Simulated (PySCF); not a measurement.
NICS in rings of unrelated molecules.

Probes without a nucleus sit at each ring's centroid and 1 Å off its mean plane on both sides; NICS is minus the shielding there, NICSzz its component along the normal. Level: GIAO PBE0/pcSseg-1 (PySCF, non-relativistic, gas phase) on the GFN2-xTB geometries, one conformer each. Atom numbers follow the mapped SMILES.

Problem. Order these rings by mean NICS(1)zz, lowest (most negative) first (ppm).
A. ring Si6–C8–Si9–C10 in `[CH:1]#[C:2][CH2:3][S:4][CH2:5][Si:6]1([F:7])[CH2:8][SiH2:9][CH2:10]1`
B. ring C2–C3–C7 in `[CH2:1]=[C:2]1[C:3]([CH:4]([Cl:5])[Cl:6])=[C:7]1[C:8]([Cl:9])([Cl:10])[Cl:11]`
C. ring P4–C5–C6–C8–C10 in `[CH3:1][CH2:2][CH2:3][p:4]1[cH:5][c:6]([F:7])[c:8]([SiH3:9])[cH:10]1`
D. ring Si3–S4–C5–C6–C7–S8 in `[F:1][CH2:2][SiH:3]1[S:4][CH2:5][CH2:6][CH2:7][S:8]1`
E. ring C2–C3–P4–C5–P6–C7 in `[Cl:1][c:2]1[cH:3][p:4][cH:5][p:6][cH:7]1`
F. ring N2–C3–P4–C5–C6 in `[CH3:1][n:2]1[cH:3][p:4][cH:5][c:6]1[C:7]([F:8])([F:9])[F:10]`
G. ring C3–C4–C5–C6–C8–P9 in `[CH3:1][CH2:2][c:3]1[cH:4][cH:5][c:6]([SiH3:7])[cH:8][p:9]1`

Solution. F (-27.6), G (-25.7), E (-24.0), C (-10.9), B (-8.2), A (3.1), D (5.6).

```csv
SMILES,ring,NICS(0),NICS(1),NICS(1)zz,HOMA,rms pucker (Å),ring atoms with four or more neighbours
Cn1cpcc1C(F)(F)F,5-membered ring with N and P; formal bonds all aromatic,-12.9,-11.4,-27.6,0.88,0.00,0
CCc1ccc([SiH3])cp1,6-membered ring with P; formal bonds all aromatic,-7.0,-10.4,-25.7,0.93,0.00,0
Clc1cpcpc1,6-membered ring with 2 P; formal bonds all aromatic,-7.0,-9.8,-24.0,0.91,0.00,0
CCCp1cc(F)c([SiH3])c1,5-membered ring with P; bonds drawn aromatic by RDKit's count,-5.9,-6.1,-10.9,0.16,0.05,0
C=C1C(C(Cl)Cl)=C1C(Cl)(Cl)Cl,"3-membered carbocycle; formal bonds 1 double, 2 single",-25.0,-7.4,-8.2,-0.15,0.00,0
C#CCSC[Si]1(F)C[SiH2]C1,4-membered ring with 2 Si; formal bonds all single,0.1,-1.6,3.1,–,0.02,4
FC[SiH]1SCCCS1,6-membered ring with 2 S and Si; formal bonds all single,-2.9,-1.8,5.6,–,0.31,4
```

NICS(0) gives another order. The isotropic NICS(1) gives another order. Over the 5 rings with a HOMA value its correlation coefficient with NICS(1)zz is -0.98. HOMA uses Krygowski's 1993 parameters; it is left out where a ring has a four-coordinate atom, a triple bond, no multiple bond or a kind of bond without parameters. NICS(1) and NICS(1)zz are means over the two faces.

Time and hardware: 7 timed runs behind this (PBE0/pcSseg-1 NMR shielding; inputs of 10 to 22 atoms) needed 31 s to 4.6 min of wall time each (median 93 s), on one thread of various Arm Neoverse and Intel Xeon processors (where recorded). Some hosts were shared with other jobs, which can slow a run.
